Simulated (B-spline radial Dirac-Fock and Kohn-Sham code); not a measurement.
Atomic SCF run for Po

ΔSCF core binding energies without Breit or QED terms, calculated with a radial finite-basis atomic code. Keys: rel is the Hamiltonian (dirac, or spin-free x2c and nr, where L3 and M5 stand for the whole 2p and 3d shells), method is hf or an exchange,correlation pair (spin-unpolarised, also for the hole states), nuc the nuclear model, radius_factor scales its radius, rmax is the box in bohr, h the logarithmic mesh step, order the B-spline order, points the quadrature points per cell, c_factor scales the speed of light, and damp, ndamp, maxit and tol steer the iteration. The run stops when the commutator error falls below 10·tol·max(1, Z/10), or the numerical noise floor, and the energy has settled to about 1e-8 Ha; the virial ratio is −V/T.

Input (task.json):

```json
{"items": [{"Z": 84, "q": 0, "cfg": [[1, 0, 2], [2, 0, 2], [2, 1, 6], [3, 0, 2], [3, 1, 6], [3, 2, 10], [4, 0, 2], [4, 1, 6], [4, 2, 10], [4, 3, 14], [5, 0, 2], [5, 1, 6], [5, 2, 10], [6, 0, 2], [6, 1, 4]], "A": 209, "rrms": 5.5628, "do": "settings", "holes": ["K", "L3", "M5"],
  "settings": [{"rel": "dirac", "method": "hf", "nuc": "fermi", "radius_factor": 1.0, "rmax": 45.0, "h": 0.3, "order": 8, "points": 2, "c_factor": 1.0, "maxit": 52, "damp": 0.5, "ndamp": 3, "tol": 1e-08}]}]}
```

Command: `python xray2_run.py task.json out`

Ground-state iterations:

```
iter   energy (Ha)        error
   1   -22229.54581034  2.34e+00
   2   -22230.31381876  2.06e-01
   3   -22230.77572856  3.84e-02
   4   -22230.77915104  1.70e-02
   5   -22230.77957548  1.36e-03
   6   -22230.77960451  7.87e-04
   7   -22230.77961236  2.19e-04
   8   -22230.77961319  1.84e-05
   9   -22230.77961321  2.88e-06
  10   -22230.77961321  4.94e-07
```

The ground state converged in 10 iterations, with total energy -22230.77961 Ha, virial ratio 1.85261 and highest orbital energy -8.22 eV. ΔSCF binding energies: K (1s) 93638.3 eV, L3 (2p3/2) 13859.7 eV, M5 (3d5/2) 2691.7 eV.

Q: One setting is unsound. Which, and why?

A: points is too small to integrate the splines. With the default settings (Dirac Hartree-Fock): The ground state converged in 10 iterations, with total energy -22230.88579 Ha, virial ratio 1.85259 and highest orbital energy -8.22 eV. ΔSCF binding energies: K (1s) 93638.5 eV, L3 (2p3/2) 13859.8 eV, M5 (3d5/2) 2691.9 eV.
